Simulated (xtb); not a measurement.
HF2O, charge +1, singlet, from a rough starting geometry; GFN2-xTB (xtb).

Input for xtb:
```
$ xtb mol.xyz --gfn 2 --chrg 1 --opt vtight --json

# file mol.xyz
4

F      0.16600115     1.08449490    -0.63470322
O      0.15659167     0.02292119     0.27725844
F      0.15042659    -1.11769575    -0.65747331
H     -0.44034490     0.05539610     0.96861702
```

Output, abridged:

```
   ID    Z sym.   atoms
    1    9 F      1, 3
    2    8 O      2
    3    1 H      4

           -------------------------------------------------
          |                Calculation Setup                |
           -------------------------------------------------

           -------------------------------------------------
          |                 G F N 2 - x T B                 |
           -------------------------------------------------

          ...................................................
          :                      SETUP                      :
          :.................................................:
          :  # basis functions                  13          :
          :  # atomic orbitals                  13          :
          :  # shells                            7          :
          :  # electrons                        20          :
          :  max. iterations                   250          :
          :  Hamiltonian                  GFN2-xTB          :
          :  restarted?                      false          :
          :  GBSA solvation                  false          :
          :  PC potential                    false          :
          :  electronic temp.          300.0000000     K    :
          :  accuracy                    1.0000000          :
          :  -> integral cutoff          0.2500000E+02      :
          :  -> integral neglect         0.1000000E-07      :
          :  -> SCF convergence          0.1000000E-05 Eh   :
          :  -> wf. convergence          0.1000000E-03 e    :
          :  Broyden damping             0.4000000          :
          :  net charge                          1          :
          :  unpaired electrons                  0          :
          ...................................................

 iter      E             dE          RMSdq      gap      omega  full diag
   1    -13.1804447 -0.131804E+02  0.530E+00    4.45       0.0  T
   2    -13.2290398 -0.485951E-01  0.324E+00    4.14       1.0  T
   3    -13.2302841 -0.124432E-02  0.195E+00    4.19       1.0  T
   4    -13.2310259 -0.741783E-03  0.301E-01    4.26       1.0  T
   5    -13.2310805 -0.546026E-04  0.151E-01    4.27       1.0  T
   6    -13.2310976 -0.170858E-04  0.366E-02    4.28       1.4  T
   7    -13.2310985 -0.956232E-06  0.938E-03    4.28       5.3  T
   8    -13.2310986 -0.386191E-07  0.459E-03    4.28      10.9  T
   9    -13.2310986 -0.398278E-07  0.593E-04    4.28      84.3  T
  10    -13.2310986 -0.350029E-09  0.250E-04    4.28     200.0  T

   *** convergence criteria satisfied after 10 iterations ***

         :::::::::::::::::::::::::::::::::::::::::::::::::::::
         ::                     SUMMARY                     ::
         :::::::::::::::::::::::::::::::::::::::::::::::::::::
         :: total energy             -13.204243163964 Eh    ::
         :: gradient norm              0.169353462244 Eh/a0 ::
         :: HOMO-LUMO gap              4.281129717641 eV    ::
         ::.................................................::
         :: SCC energy               -13.231098615032 Eh    ::
         :: -> isotropic ES            0.163341769078 Eh    ::
         :: -> anisotropic ES          0.019384419400 Eh    ::
         :: -> anisotropic XC         -0.018893030367 Eh    ::
         :: -> dispersion             -0.000460389637 Eh    ::
         :: repulsion energy           0.026855451069 Eh    ::
         :: add. restraining           0.000000000000 Eh    ::
         :: total charge               1.000000000000 e     ::
         :::::::::::::::::::::::::::::::::::::::::::::::::::::

      -----------------------------------------------------------
     |                   =====================                   |
     |                        A N C O P T                        |
     |                   =====================                   |
     |               Approximate Normal Coordinate               |
[...]
 * total energy  :   -13.2042432 Eh     change       -0.6355982E-10 Eh
 * total energy  :   -13.2200965 Eh     change       -0.1585334E-01 Eh
 * total energy  :   -13.2267964 Eh     change       -0.6699915E-02 Eh
 * total energy  :   -13.2275239 Eh     change       -0.7275202E-03 Eh
 * total energy  :   -13.2276450 Eh     change       -0.1210930E-03 Eh
 * total energy  :   -13.2276898 Eh     change       -0.4480605E-04 Eh
 * total energy  :   -13.2277040 Eh     change       -0.1417528E-04 Eh
 * total energy  :   -13.2277120 Eh     change       -0.7992332E-05 Eh
 * total energy  :   -13.2277131 Eh     change       -0.1121645E-05 Eh
 * total energy  :   -13.2277134 Eh     change       -0.2217323E-06 Eh
 * total energy  :   -13.2277134 Eh     change       -0.6658273E-07 Eh
   *** GEOMETRY OPTIMIZATION CONVERGED AFTER 11 ITERATIONS ***
         :: total energy             -13.227713420422 Eh    ::
[...]
         :: -> isotropic ES            0.169225220359 Eh    ::
         :: -> anisotropic ES          0.022997346542 Eh    ::
         :: -> anisotropic XC         -0.026927419069 Eh    ::
         :: -> dispersion             -0.000460596957 Eh    ::
         :: repulsion energy           0.011010675445 Eh    ::
         :: add. restraining           0.000000000000 Eh    ::
         :: total charge               1.000000000000 e     ::
         :::::::::::::::::::::::::::::::::::::::::::::::::::::

           -------------------------------------------------
          |                Property Printout                |
           -------------------------------------------------

    * Orbital Energies and Occupations

         #    Occupation            Energy/Eh            Energy/eV
      -------------------------------------------------------------
         1        2.0000           -1.2128919             -33.0045
         2        2.0000           -1.2078412             -32.8670
         3        2.0000           -1.1168326             -30.3906
         4        2.0000           -1.0372083             -28.2239
         5        2.0000           -1.0023979             -27.2766
         6        2.0000           -0.9981843             -27.1620
         7        2.0000           -0.8848951             -24.0792
         8        2.0000           -0.8796495             -23.9365
         9        2.0000           -0.8766112             -23.8538
        10        2.0000           -0.8493244             -23.1113 (HOMO)
        11                         -0.6088832             -16.5686 (LUMO)
        12                         -0.5519298             -15.0188
        13                         -0.3329808              -9.0609
      -------------------------------------------------------------
                  HL-Gap            0.2404412 Eh            6.5427 eV
             Fermi-level           -0.7291038 Eh          -19.8399 eV

     #   Z          covCN         q      C6AA      α(0)
     1   9 F        0.889     0.117     8.418     3.428
     2   8 O        2.565     0.280    11.311     4.542
     3   9 F        0.889     0.117     8.419     3.428
     4   1 H        0.789     0.485     0.357     0.940

 Mol. C6AA /au·bohr⁶  :         94.716094
 Mol. C8AA /au·bohr⁸  :       1686.767889
 Mol. α(0) /au        :         12.337792

Wiberg/Mayer (AO) data.
largest (>0.10) Wiberg bond orders for each atom

 ---------------------------------------------------------------------------
     #   Z sym  total        # sym  WBO       # sym  WBO       # sym  WBO
 ---------------------------------------------------------------------------
     1   9 F    1.100 --     2 O    0.989     3 F    0.101
     2   8 O    2.721 --     1 F    0.989     3 F    0.989     4 H    0.744
     3   9 F    1.100 --     2 O    0.989     1 F    0.101
     4   1 H    0.765 --     2 O    0.744
 ---------------------------------------------------------------------------

Topologies differ in total number of bonds
Writing topology from bond orders to xtbtopo.mol

molecular dipole:
                 x           y           z       tot (Debye)
 q only:       -0.239       0.032       0.662
   full:       -0.354       0.036       0.920       2.506
molecular quadrupole (traceless):
                xx          xy          yy          xz          yz          zz
 q only:       -0.802      -0.009      -0.072      -1.091       0.045       0.874
  q+dip:        0.895      -0.069      -2.173      -1.719       0.087       1.279
   full:        0.202      -0.048      -1.462      -1.485       0.077       1.260

optimized geometry written to: xtbopt.xyz

           -------------------------------------------------
          | TOTAL ENERGY              -13.227713420422 Eh   |
          | GRADIENT NORM               0.000030380632 Eh/α |
          | HOMO-LUMO GAP               6.542738925158 eV   |
           -------------------------------------------------

normal termination of xtb
```
